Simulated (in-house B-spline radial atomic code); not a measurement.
Ionisation energies with and without relativity, with size and susceptibility from the Dirac run. Dirac energy differences include first-order Breit, QED and recoil terms. NIST's values go from ground level to ground level; the uncertainty of those that are theory runs from under 0.1 % in few-electron ions to several per cent in heavy many-electron ones. Computed with a radial B-spline atomic code at the basis-set limit: non-relativistic Hartree-Fock and Dirac-Hartree-Fock, averages of the configuration (point nuclei without relativity, finite nuclei with it).

For ions that NIST doesn't list, the configuration is carried over from the isoelectronic series.

```json
{"ion": "C5+", "configuration": "1s1", "configuration after": "bare", "ionisation non-relativistic (eV)": "489.8", "ionisation Dirac Breit and QED (eV)": "490.0", "tabulated value (eV)": "489.9932", "radius at density 0.001 (bohr)": "0.928", "diamagnetic susceptibility (10⁻⁶ cm³/mol)": "-0.065925"}
{"ion": "Si5+", "configuration": "[He] 2s2 2p5", "configuration after": "[He] 2s2 2p4", "ionisation non-relativistic (eV)": "?", "ionisation Dirac Breit and QED (eV)": "?", "tabulated value (eV)": "?", "radius at density 0.001 (bohr)": "?", "diamagnetic susceptibility (10⁻⁶ cm³/mol)": "?"}
{"ion": "Ge5+", "configuration": "[Ar] 3d9", "configuration after": "[Ar] 3d8", "ionisation non-relativistic (eV)": "116.9", "ionisation Dirac Breit and QED (eV)": "116.2", "tabulated value (eV)": "115.9", "radius at density 0.001 (bohr)": "2.157", "diamagnetic susceptibility (10⁻⁶ cm³/mol)": "-7.2772"}
{"ion": "Sn5+", "configuration": "[Kr] 4d9", "configuration after": "[Kr] 4d8", "ionisation non-relativistic (eV)": "96.1", "ionisation Dirac Breit and QED (eV)": "95.0", "tabulated value (eV)": "94", "radius at density 0.001 (bohr)": "2.615", "diamagnetic susceptibility (10⁻⁶ cm³/mol)": "-16.073"}
{"ion": "Pb5+", "configuration": "[Xe] 4f14 5d9", "configuration after": "[Xe] 4f14 5d8", "ionisation non-relativistic (eV)": "?", "ionisation Dirac Breit and QED (eV)": "?", "tabulated value (eV)": "?", "radius at density 0.001 (bohr)": "?", "diamagnetic susceptibility (10⁻⁶ cm³/mol)": "?"}
{"ion": "Fl5+", "configuration": "[Rn] 5f14 6d7 7s2", "configuration after": "[Rn] 5f14 6d6 7s2", "ionisation non-relativistic (eV)": "86.5", "ionisation Dirac Breit and QED (eV)": "80.1", "tabulated value (eV)": "-", "radius at density 0.001 (bohr)": "3.325", "diamagnetic susceptibility (10⁻⁶ cm³/mol)": "-38.881"}
```

**Question.** Fill in the row of Si5+.

**Answer.** ionisation non-relativistic (eV): 206.6; ionisation Dirac Breit and QED (eV): 206.6; tabulated value (eV): 205.279; radius at density 0.001 (bohr): 1.665; diamagnetic susceptibility (10⁻⁶ cm³/mol): -1.84.

**Question.** Fill in the row of Pb5+.

**Answer.** ionisation non-relativistic (eV): 87.2; ionisation Dirac Breit and QED (eV): 85.2; tabulated value (eV): 82.9; radius at density 0.001 (bohr): 2.851; diamagnetic susceptibility (10⁻⁶ cm³/mol): -24.496.

Timing: 22 timed runs behind this needed 0.02 to 2.1 s of wall time each (median 0.14 s), on one thread (processor not recorded).
